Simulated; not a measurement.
The numbers below are computed, except where a source is named.
O III, configuration [He] 2s2 2p2.

Code: a radial shooting solver on a logarithmic mesh with Libxc functionals. Model: Dirac Kohn-Sham, PBEsol, spin-unpolarised, spherical densities, finite nucleus; open shells fill j = l - 1/2 first; Fermi nuclear charge, rms radius 2.6991 fm.

Energy parts (hartree):
| part | energy |
|---|---|
| total | -72.91993 |
| kinetic | 72.85901 |
| electron-nucleus | -165.46906 |
| Hartree | 26.71682 |
| exchange-correlation | -7.02670 |

Orbitals (lengths in bohr, moments of r in powers of bohr; r(max) is where P^2 peaks; r(90%) holds 90 % of the orbital's charge):
orbital  occ.  eigenvalue (hartree)  r(max)     <r^4>  r(90%)
1s1/2       2             -20.42145  0.1294  0.007601   0.358
2s1/2       2              -2.13583  0.8333     2.887    1.61
2p1/2       2              -1.58507  0.7426     3.346    1.67
2p3/2       0              -1.58315  0.7435     3.358    1.67

The highest occupied level is 2p1/2 at -43.132 eV. Summed over all electrons, <r^2> = 5.138 bohr^2, which gives a Langevin (diamagnetic) susceptibility term of -4.07 x 10^-6 cm^3/mol.

Run time: the calculation behind this took 0.03 s (wall time) on one thread of Arm Neoverse V2. The host was shared with other jobs, which can slow a run.
